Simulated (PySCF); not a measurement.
Gas-phase reaction: 2 H₂Te + C₄H₈ (1-butene) ⇌ 2 Te(CH₃)₂

Computed with PySCF (xtb for GFN2) and rigid-rotor harmonic-oscillator thermochemistry at 1 bar. † marks an energy on the PBE0/def2-TZVP geometry and frequencies; other levels use their own. All species are closed-shell singlets. B3LYP is the form with VWN-RPA correlation. Te: scalar-relativistic def2 core potential, no spin-orbit coupling.

| level | ΔH°(298 K), kJ |
|---|---|
| B3LYP/def2-TZVP† | -67 |
| GFN2-xTB | 22 |
| r2SCAN/def2-TZVP† | -89 |
| LDA/def2-TZVP† | … |
| ωB97M-V/def2-TZVP† | … |

Problem. Some entries are withheld; supply them.

Solution. 
- LDA/def2-TZVP†, ΔH°(298 K), kJ: -86
- ωB97M-V/def2-TZVP†, ΔH°(298 K), kJ: -82
